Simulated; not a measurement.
The numbers below are computed, except where a source is named.
How relativity changes the ionisation of the protactinium ion Pa55+ ([Kr]) to Pa56+ ([Ar] 3d10 4s2 4p5). Spin-unpolarised spherical Kohn-Sham, PBE, point nucleus unless stated (finite: rms radius 5.6995 fm), a radial shooting solver on a logarithmic mesh with Libxc functionals. A level marked "c x" has the speed of light scaled by that factor and shares open shells by 2j + 1; other Dirac levels either fill j = l - 1/2 first or share by 2j + 1.

| level | E(Pa55+) (hartree) | E(Pa56+) (hartree) | IE (eV) | HOMO | <r> HOMO (bohr) |
|---|---|---|---|---|---|
| non-rel. | -22682.9887 | -22557.1469 | 3424.3 | 4p | 0.3240 |
| scalar-rel. | -24869.0354 | -24737.8520 | 3569.7 | 4p | 0.3091 |
| scalar-rel., finite nucleus | -24853.6965 | -24722.5094 | 3569.8 | 4p | 0.3091 |
| Dirac, 2j+1 shares | -24965.0929 | -24833.1148 | 3591.3 | 4p3/2 | 0.3154 |
| Dirac, low j first | -24965.0929 | -24836.7026 | 3493.7 | 4p3/2 | 0.3154 |
| Dirac, 2j+1 shares, finite nucleus | -24949.4618 | -24817.4829 | 3591.3 | 4p3/2 | 0.3154 |
| Dirac, c x 2 | -23152.0428 | -23024.8465 | 3461.2 | 4p3/2 | 0.3218 |
| Dirac, c x 5 | -22754.7571 | -22628.7047 | 3430.1 | 4p3/2 | 0.3236 |

NIST Atomic Spectra Database: 3488 eV (theoretical). The relativistic part of the total energy of Pa55+ is -2266 hartree (Dirac, 2j+1 shares, finite nucleus), 10 % of the non-relativistic value. Spin polarisation and multiplet splitting of open shells are left out at every level.

Beside tabulated values, note that relativity, absent from the non-relativistic runs, is large for the heavy elements, and spin-unpolarised runs miss the spin-polarisation part of the exchange energy of open shells, and scalar-relativistic runs lack spin-orbit coupling.

Cost: 16 timed runs behind this needed 0.09 to 0.15 s of wall time each (median 0.13 s), on one thread (processor not recorded).
